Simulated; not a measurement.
Coupled-cluster diagnostics for the cluster Ni₂H (the lowest doublet isomer of a short search).

Geometry of the doublet (r2SCAN-D4/def2-TZVP):

```
atom   x (Å)   y (Å)   z (Å)
 Ni1   0.064   0.653   0.946
 Ni2   0.376  -0.064  -1.086
  H3  -0.440  -0.590   0.141
```

Correlated methods freeze 10 core orbitals; core or outer-core shells of Ni are correlated, in sets that lack core-valence functions. At PBE0-D4/def2-TZVP a triplet of charge 1 lies 2.32 eV below the restricted singlet at the same geometry. The structure comes from a short search, and lower isomers may exist.

Geometry of the charge 0 quartet (r2SCAN-D4/def2-TZVP):

Cartesian coordinates in Å:
```
Ni 0.5056 0.1861 0.3290
Ni -0.2391 0.2547 -1.7780
H -0.2666 -0.4407 1.4490
```

(1) Estimate the CCSD(T) correlation energy, the shares of MP2 and (T), T1 and the reference's ⟨S²⟩ for: charge 0, doublet, own geometry in def2-TZVPP; charge 0, doublet, own geometry in def2-TZVPD; charge 0, quartet, own geometry in def2-TZVPP; charge 1, singlet, vertical in def2-TZVPP; and the rough time on 4 threads of Arm Neoverse N1 on a shared host.

## Answers

(1) 
```
                          state       basis  correlation (eV)  MP2 share (%)  (T) share (%)     T1  ⟨S²⟩ (pure)  wall time                                                    remarks
charge 0, doublet, own geometry  def2-TZVPP           -40.657          106.4            3.4  0.073  1.68 (0.75)    2.1 min                                large T1, spin-contaminated
charge 0, doublet, own geometry  def2-TZVPD           -32.331          108.5            3.0  0.077  1.69 (0.75)       54 s                                large T1, spin-contaminated
charge 0, quartet, own geometry  def2-TZVPP           -38.880          103.6            3.2  0.068  3.83 (3.75)    2.3 min                                                   large T1
    charge 1, singlet, vertical  def2-TZVPP           -44.880           95.5            9.5  0.144  0.00 (0.00)    1.7 min  flagged by the program, large T1, restricted SCF unstable
```
Customary marks for T1 are 0.02 (closed shells), 0.045 (open shells) and about 0.05 (3d metals). T1 exceeds 0.02 in 4 of 4 rows and 0.045 in 4; the higher it lies, the less the single-reference result can be trusted.
